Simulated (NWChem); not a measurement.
```json
[
 {"": "A", "SMILES": "[Br][In]([NH2])[OH]", "formula": "InNH3OBr", "geometry optimised at": "PBE0/def2-SVP"},
 {"": "B", "SMILES": "FB[AsH2]", "formula": "BAsH3F", "geometry optimised at": "PBE0/def2-SVP"},
 {"": "C", "SMILES": "[Cl][Be][GeH3]", "formula": "BeGeH3Cl", "geometry optimised at": "PBE0/def2-SVP"},
 {"": "D", "SMILES": "[CH3][AlH][SH]", "formula": "CH5AlS", "geometry optimised at": "B3LYP/6-31G* (spherical d)"}
]
```

Task: Rank by lowest singlet excitation energy, lowest first, as NWChem gives it at B3LYP/def2-SVP, TDA; def2 core potentials past Kr. Flexible species stand in one conformer each, which need not be the lowest.

Result: A (4.36 eV), B (5.00 eV), D (5.68 eV), C (6.11 eV)
